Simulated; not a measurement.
Sr37+, configuration 2s1 (not the ground configuration).

All-electron calculation, Dirac Kohn-Sham, LDA (Slater exchange, Perdew-Wang correlation), spin-unpolarised, spherical densities, point nucleus. Program: a radial shooting solver on a logarithmic mesh with Libxc functionals.

Energy parts (hartree):
total: -184.31037
kinetic: 193.63170
electron-nucleus: -378.65299
Hartree: 2.93903
exchange-correlation: -2.22811

Orbitals (lengths in bohr, moments of r in powers of bohr; r(max) is where P^2 peaks):
| orbital | occ. | eigenvalue (hartree) | <r^4> | <r^2> | r(max) | small-component weight |
|---|---|---|---|---|---|---|
| 1s1/2 | 0 | -733.1052 | 9.972e-06 | 0.001978 | 0.02523 | 1.97e-02 |
| 2s1/2 | 1 | -182.0910 | 0.001262 | 0.02766 | 0.1340 | 4.91e-03 |
| 2p1/2 | 0 | -181.5610 | 0.0007346 | 0.01967 | 0.1017 | 4.89e-03 |
| 2p3/2 | 0 | -177.9552 | 0.0007991 | 0.02065 | 0.1047 | 4.79e-03 |
| 3d3/2 | 0 | -78.16862 | 0.01218 | 0.08674 | 0.2353 | 2.13e-03 |
| 3d5/2 | 0 | -77.82806 | 0.01244 | 0.08779 | 0.2369 | 2.12e-03 |

The highest occupied level is 2s1/2 at -4954.9 eV. The configuration is held as typed, so some empty levels lie below it. Summed over all electrons, <r^2> = 0.02766 bohr^2, which gives a Langevin (diamagnetic) susceptibility term of -0.0219 x 10^-6 cm^3/mol. The density falls to 0.001 e/bohr^3 at r = 0.49 bohr.

Run time: the calculation behind this took 0.04 s of wall time on one thread of Arm Neoverse N1. The host was shared, so the time is rough.
